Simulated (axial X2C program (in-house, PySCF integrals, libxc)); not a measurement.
**Which molecule has these constants?**

All values come from calculations with an in-house all-electron X2C program for linear molecules (integrals from PySCF), spin-free (one-electron X2C) or two-component (2c: spin–orbit coupling with atomic mean-field Coulomb and Gaunt terms, which also bring small scalar terms), in Dyall basis sets with cores contracted in-house; open shells are unrestricted.

A two-component CCSD(T) calculation in a Dyall 3-zeta basis gave Re = 2.868 Å, ωe = 244.8 cm⁻¹, De = 2.03 eV, Ω = 0.

Which molecule is it?
A. CaAt⁺
B. BeAt⁺
C. MgAt⁺

A. The others have BeAt⁺ 2.213 Å and 596.4 cm⁻¹ (Ω = 0); MgAt⁺ 2.615 Å and 299.4 cm⁻¹ (Ω = 0).

Frozen shells (counts by l): CaAt⁺ At 5s4p3d1f, Ca 3s2p, 8 electrons correlated; BeAt⁺ At 5s4p3d1f, Be 1s, 8 electrons correlated; MgAt⁺ At 5s4p3d1f, Mg 2s1p, 8 electrons correlated. Coupled cluster in natural virtuals with an MP2 remainder. Where the outer core of a metal is frozen, bonds come out longer and ionisation energies lower.

Each entry is the lowest single determinant of a limited PBE0 search at one distance. De goes to single-determinant-based atoms at the same level (for ions the charge split of lowest energy) and is withheld (n/a) where an atom does not fit its ground term or J level. Main or longest-lived isotopes.

Timing: 3 timed runs behind this (inputs of 2 atoms) took 19 to 20 s of wall time each, on one thread of Arm Neoverse V1 or Arm Neoverse V2. The hosts were shared, so the times are rough.
